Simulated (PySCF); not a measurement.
Cu(CNMe)(CN), C₃H₃CuN₂ (singlet state).
Structure used (PBE0-D3(BJ)/def2-SVP), in Å, numbered top down from 1:
```
atom  x, y, z in Å
Cu1    0.0220   -0.0013   -2.0836
C2     0.0188   -0.0057   -0.2353
N3     0.0156   -0.0090    0.9282
C4     0.0099   -0.0137    2.3350
H5    -1.0261   -0.0371    2.7018
H6     0.5064    0.8919    2.7115
H7     0.5447   -0.8998    2.7056
C8     0.0220    0.0021   -3.9621
N9     0.0195    0.0033   -5.1268
```

The closed-shell ground state was solved at several levels (PySCF, density fitting, gas phase, non-relativistic).

| level | basis functions | total energy (Eh) | HOMO (eV) | LUMO (eV) | gap (eV) | dipole (D) |
| --- | --- | --- | --- | --- | --- | --- |
| wB97X-D/def2-SVPD | 158 | -1865.7172 | -9.53 | 0.05 | 9.58 | 13.15 |
| PBE0/pcSseg-1 (pcSseg-2 on Cu) | 173 | -1865.6462 | -7.51 | -1.51 | 6.00 | 12.89 |
| PBE/pcJ-1 (pcSseg-1 on Cu) | 210 | -1865.4802 | -6.02 | -2.39 | 3.63 | 12.26 |
| B3LYP/pcSseg-1 (pcSseg-2 on Cu) | 173 | -1866.2267 | -7.31 | -1.74 | 5.57 | 12.77 |

(1) Estimate the row for PBE/pcSseg-1 (pcSseg-2 on Cu), a basis of 173 functions; the other rows only guide the guess.

(2) Over all these levels, which gives the widest orbital gap and which the narrowest?

(3) In the pcSseg-1 (pcSseg-2 on Cu) basis, how does the gap go with the fixed share of exact exchange?

(4) How far do the dipole and the HOMO energy spread over the levels?

Results:

(1) Total energy -1865.6650 Eh, HOMO -6.09 eV, LUMO -2.44 eV, gap 3.65 eV, dipole 12.27 D.

(2) wB97X-D/def2-SVPD (range-separated hybrid) has the widest, 9.58 eV, and PBE/pcJ-1 (pcSseg-1 on Cu) (GGA) the narrowest, 3.63 eV. Functional and basis both differ between the two, so the spread mixes both effects.

(3) PBE (0 %) 3.65 eV; B3LYP (20 %) 5.57 eV; PBE0 (25 %) 6.00 eV. Each rise in the share widens the gap here.

(4) The dipole runs from 12.26 to 13.15 D (mean 12.67 D) and the HOMO from -9.53 to -6.02 eV.

Note: wB97X-D ran without an empirical dispersion term, which enters the total energy and its gradient alone.

Wall time of the runs with 9 atoms in the input: B3LYP/pcSseg-1 Cu:pcSseg-2 NMR shielding, 33 s; PBE/pcSseg-1 Cu:pcSseg-2 NMR shielding, 50 s; PBE0/pcSseg-1 Cu:pcSseg-2 NMR shielding, 50 s; TDDFT wB97X-D/def2-SVPD, 57 s; PBE/pcJ-1 Cu:pcSseg-1 indirect spin-spin coupling, 63 s. They ran on one thread of Arm Neoverse N1. The times give a sense of scale, and aren't a controlled comparison. The hosts were shared, so the times are rough.
